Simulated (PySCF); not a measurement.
Computed with TPSSh-D3(BJ)/def2-TZVP // PBE-D3(BJ)/def2-SVP (PySCF). Isolated molecules, 0 K electronic values unless said otherwise. One relaxed conformer stands for a flexible species; it need not be the lowest. 

Reference species: [Zr(NH2)4] (neutral, multiplicity 1).

The charge on the central atom (Mulliken) is 1.72 e and the coordination number is 4. The HOMO is -5.93 eV and the HOMO–LUMO gap is 5.58 eV.

Changed species: [Zr(NH2)2(OCH3)2] (2 of 4 NH2 replaced by OCH3; the reference has 0 of 4 NH2 replaced by OCH3).

Problem. Give the shifts of the charge on the central atom (Mulliken), coordination number, HOMO and HOMO–LUMO gap.

Solution. the charge on the central atom (Mulliken) rises by 0.02 e, to 1.74 e; the coordination number is nearly the same; the HOMO rises by 0.07 eV, to -5.86 eV; the HOMO–LUMO gap falls by 0.16 eV, to 5.42 eV.
